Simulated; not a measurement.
CH3NOSn⁺, that is Sn(NCO)H3 with one electron fewer. Total charge 1; doublet. Geometry r2SCAN-D4/def2-SVP; atoms count from 1.

```xyz
7

Sn    0.109   -0.007    1.344
N    -0.045    0.107   -0.815
C    -0.149    0.089   -2.034
O    -0.247    0.079   -3.195
H    -1.164    1.012    1.794
H     1.736    0.407    1.555
H    -0.241   -1.686    1.351
```

In the def2 sets Sn takes a core potential; there is no spin–orbit coupling.

Problem. Estimate the Mulliken populations from the PBE0/def2-TZVP orbitals of the program.

Solution. 
| atom | charge (e) | spin (α − β) |
| --- | --- | --- |
| Sn1 | 0.52 | -0.02 |
| N2 | -0.21 | 0.68 |
| C3 | 0.42 | -0.14 |
| O4 | 0.01 | 0.38 |
| H5 | 0.09 | 0.01 |
| H6 | 0.09 | 0.01 |
| H7 | 0.09 | 0.08 |
Mulliken values depend strongly on the basis.

Problem. Where does the spin sit?

Solution. Summed by element: Sn -0.02, N 0.68, C -0.14, O 0.38, H 0.10, of 1 unpaired in all. Largest on single atoms: N2 0.68, O4 0.38, C3 -0.14.

Problem. And the Mayer bond orders between heavy atoms (over 0.3)?

Solution. Sn1–N2 0.53 (2.17 Å); N2–C3 1.88 (1.22 Å); C3–O4 2.13 (1.16 Å).
